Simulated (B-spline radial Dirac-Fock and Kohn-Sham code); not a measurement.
**Form factor and incoherent scattering function of Md⁸⁸⁺**

System: mendelevium as Md⁸⁸⁺, configuration [Ne] 3s2 3p1.

Input file task.json (cfg lists n, l and occupation; rrms is the nuclear radius in fm):

```json
{"items": [{
  "Z": 101,
  "q": 88,
  "cfg": [[1, 0, 2], [2, 0, 2], [2, 1, 6], [3, 0, 2], [3, 1, 1]],
  "A": 258,
  "rrms": 5.8921,
  "do": ["scatter"],
  "s": [0.0, 0.05, 0.1, 0.15, 0.2, 0.25, 0.3, 0.35, 0.4, 0.45, 0.5, 0.6, 0.7, 0.8, 0.9, 1.0, 1.1, 1.2, 1.4, 1.6, 1.8, 2.0, 2.5, 3.0, 3.5, 4.0, 5.0, 6.0],
  "pz": [0, 0.1, 0.13, 0.18, 0.24, 0.33, 0.44, 0.6, 0.81, 1.1, 1.5, 2.0, 2.7, 3.6, 4.8, 6.5, 8.8, 12.0, 16.0, 21.0, 29.0],
  "hv_scatter": [5000, 8047.8, 10000, 20000, 30000, 50000, 200000, 1000000]
}]}
```

Command: `python xray_run.py task.json out`

Method: Dirac-Fock densities. Computed with a radial B-spline solver. f₀ is the Fourier transform of the spherical electron density, S the Waller-Hartree incoherent function, and s = sin θ/λ.

```tsv
s (Å⁻¹)	f₀	S
0	13.000	0.000
0.05	12.999	0.002
0.1	12.995	0.008
0.15	12.988	0.017
0.2	12.979	0.031
0.25	12.967	0.048
0.3	12.953	0.069
0.35	12.936	0.093
0.4	12.916	0.121
0.45	12.894	0.153
0.5	12.869	0.188
0.6	12.812	0.269
0.7	12.746	0.362
0.8	12.670	0.468
0.9	12.586	0.584
1	12.493	0.711
1.1	12.392	0.847
1.2	12.283	0.990
1.4	12.044	1.297
1.6	11.781	1.622
1.8	11.498	1.958
2	11.200	2.297
2.5	10.414	3.121
3	9.617	3.869
3.5	8.855	4.526
4	8.155	5.105
5	6.969	6.105
6	6.028	6.981
```

f₀ starts at the number of electrons, 13, and has fallen to half at s ≈ 5.50 Å⁻¹. The sum of ⟨r²⟩ over the electrons is 0.07177 bohr².
